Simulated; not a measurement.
Db III, 103 electrons, occupied as [Rn] 5f14 6d1 7s1 7p1 (not the ground configuration). Method: scalar-relativistic Kohn-Sham, PBE, spin-polarised, spherical densities, finite nucleus; open shells are filled with parallel spins first (spin-orbit coupling, left out, can overturn this in heavy ions); Fermi nuclear charge, rms radius 5.96 fm (estimated from 0.836 A^(1/3) + 0.57 fm); computed with a radial shooting solver on a logarithmic mesh with Libxc functionals.

Local quantities along the radius. ELF = 1/(1 + alpha^2) is the electron localisation function; alpha = (tau - tau_W)/tau_unif compares the Pauli kinetic energy density with that of the uniform gas (summed over spins); r v_xc is r times the local exchange-correlation potential of spin up (hartree bohr); -r V(r) is the screened charge that the Kohn-Sham potential of spin up presents (atomic units). tau is taken from the large components.

r (bohr),ELF,alpha,r v_xc,-r V(r)
0.0007726,1.000,0.01600,-0.1782,104.4
0.001064,1.000,0.01977,-0.2040,104.2
0.001465,0.999,0.02556,-0.2373,103.8
0.002002,0.999,0.03476,-0.2773,103.4
0.002757,0.997,0.05139,-0.3249,102.8
0.003796,0.993,0.08385,-0.3765,102.0
0.005228,0.977,0.1546,-0.4269,100.9
0.007199,0.904,0.3251,-0.4691,99.44
0.009914,0.652,0.7305,-0.4987,97.58
0.01365,0.364,1.321,-0.5212,95.17
0.0188,0.398,1.231,-0.5941,92.13
0.02569,0.656,0.7246,-0.7464,88.46
0.03537,0.745,0.5843,-0.8668,83.78
0.04871,0.509,0.9829,-0.8908,78.10
0.06709,0.369,1.309,-0.9375,71.39
0.09239,0.659,0.7195,-1.183,63.79
0.1272,0.579,0.8527,-1.232,55.29
0.1752,0.346,1.376,-1.203,46.24
0.2413,0.688,0.6728,-1.509,37.24
0.3296,0.530,0.9425,-1.407,28.96
0.4539,0.350,1.362,-1.278,21.39
0.6251,0.642,0.7474,-1.496,14.87
0.8609,0.494,1.012,-1.398,9.723
1.186,0.503,0.9949,-1.287,6.414
1.633,0.427,1.159,-1.090,4.509
2.248,0.233,1.816,-0.8869,3.499
3.096,0.476,1.050,-0.8665,3.073
4.23,0.428,1.156,-0.6227,2.665
5.825,0.096,3.074,-0.4858,2.489
8.022,0.003,19.39,-0.2419,2.242

On this mesh the ELF has minima near r = 0.016, 0.057, 0.18, 0.39, 2.2 bohr, which separate the shells, and maxima near 0.035 (0.75), 0.11 (0.69), 0.28 (0.69), 0.63 (0.64), 1.4 (0.51), 3.6 (0.52).

Cost: the run behind this took 0.59 s of wall time on one thread of Intel Xeon Platinum 8259CL. The host was shared, so the time is rough.
